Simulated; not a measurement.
Reaction (redistribution): `N[CH2][Al]([OH])[OH]` + `BN` → `[OH][AlH][OH]` + `NBCN`

Isolated molecules relaxed with PBE0-D4/def2-TZVP; ΔE leaves out vibrations. CCSD(T)/CBS is the MP2 limit (def2-TZVPP, def2-QZVPP) plus CCSD(T) − MP2 in def2-TZVPP, frozen cores. This one scheme is used for every species. DFT in def2-TZVPP. B3LYP here is the variant with VWN-RPA as its local correlation; programs differ in this. One conformer a species, not always the lowest.

```tsv
level	ΔE (kcal/mol)	difference from CCSD(T)/CBS
PBE-D4	-2.0	0.3
r2SCAN-D4	-2.2	0.1
B3LYP-D4	-2.1	0.2
B2PLYP	-2.3	0.0
PBE	-2.2	0.1
PBE0	-2.7	-0.4
HF/def2-QZVPP	-4.1	-1.8
MP2/def2-QZVPP	-2.2	0.1
HF/CBS(def2)	-4.1	-1.8
MP2/CBS(def2)	-2.2	0.1
CCSD(T)/CBS	-2.3	0
```

Largest T1 diagnostic among the species: 0.012.

In def2-TZVPP, CCSD(T) changes the Hartree–Fock value by +1.8 kcal/mol (the triples alone add +0.3 kcal/mol) and MP2 changes it by +1.9 kcal/mol.

CCSD(T)/CBS has its own doubt, a few kJ/mol and more with outer-core shells, so smaller differences from it don't rank the levels.

Wall times of runs on species here (6 to 11 atoms): PBE-D4/def2-TZVPP single point (4 runs), 0.45 to 3.5 s each; CCSD(T)/def2-TZVPP single point (4 runs), 2.1 s to 2.5 min each. They ran on 2 to 4 threads of various Arm Neoverse and Intel Xeon processors (where recorded). Some hosts were shared, so the times are rough. The program was a development build.
